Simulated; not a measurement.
Gas-phase electronic energies from the program, PBE0-D4/def2-TZVP geometries. CBS: MP2 limit from def2 TZ/QZ plus the TZ coupled-cluster correction, frozen cores. Functionals use def2-TZVPP. One conformer a species, not always the lowest. Close contacts that the SMILES don't draw, and that count in the energies: Cl···B 2.18 Å in `[AlH2][BH]CCl`.

Reaction (formal exchange of groups at the Al–Si bond): `NC[SiH2][AlH2]` + `BCCl` → `[AlH2][BH]CCl` + `NC[SiH3]`

CCSD(T)/CBS gives +20.3 kJ/mol.

Question: Another level gave +19.2 kJ/mol. Which?
A. MP2/def2-TZVPP
B. CCSD(T)/def2-TZVPP
C. HF/def2-TZVPP
D. ωB97X-V/def2-TZVPP

Answer: B. CCSD(T)/def2-TZVPP 19.2, ωB97X-V 24.4, HF/def2-TZVPP 42.2, MP2/def2-TZVPP 15.0 kJ/mol.

Largest T1 diagnostic among the species: 0.012.

From PBE to PBE0 (25 % exact exchange), in def2-TZVPP and without D4, ΔE moves by +3.6 kJ/mol. In def2-TZVPP, CCSD(T) changes the Hartree–Fock value by −22.9 kJ/mol (the triples alone add −4.7 kJ/mol) and MP2 changes it by −27.1 kJ/mol.

CCSD(T)/CBS has its own doubt, a few kJ/mol and more with outer-core shells, so smaller differences from it don't rank the levels.

Wall times of runs on species here (7 to 12 atoms): PBE0-D4/def2-TZVPP single point (4 runs), 1.8 to 5 s each on 2 to 4 threads; PBE0-D4/def2-TZVP vibrational analysis (3 runs), 53 s to 2.7 min each on 2 threads. They ran on Arm Neoverse V1 or Arm Neoverse V2. The hosts were shared with other jobs. The program was a development build.
